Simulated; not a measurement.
System: C4H5, net charge -1, singlet state. 
Coordinates optimised at B3LYP-D3(BJ)/def2-TZVP:
```xyz
9

C      1.5379    -0.0051     0.0090
C      0.0601     0.0622    -0.0774
C     -0.9936     0.7136     0.3225
C     -1.1045    -0.8448    -0.2461
H      1.8052    -0.9240     0.5511
H      2.0006    -0.0876    -0.9829
H      1.9780     0.8591     0.5226
H     -1.2837     1.3596     1.1448
H     -1.4989    -0.7628    -1.2838
```
Charge -1, spin multiplicity 1.

Basis-set convergence of Hartree-Fock and CCSD correlation energies (hartree) with the program. Cores are frozen in MP2, double hybrids, RPA and coupled cluster. Open shells: UHF or UKS. Spin-orbit coupling is left out. Non-relativistic.

In the largest basis the Hartree-Fock reference is not the lowest determinant (it is unstable), so HF and MP2 rows are strained. 

```csv
basis,functions,E(HF),"E(corr, CCSD)"
aug-cc-pVDZ,137,-154.18656,-0.61778
aug-cc-pVTZ,299,…,…
```

### Question
Some entries are withheld; supply them.

### Answer

- aug-cc-pVTZ, E(HF): -154.22204
- aug-cc-pVTZ, E(corr, CCSD): -0.71392
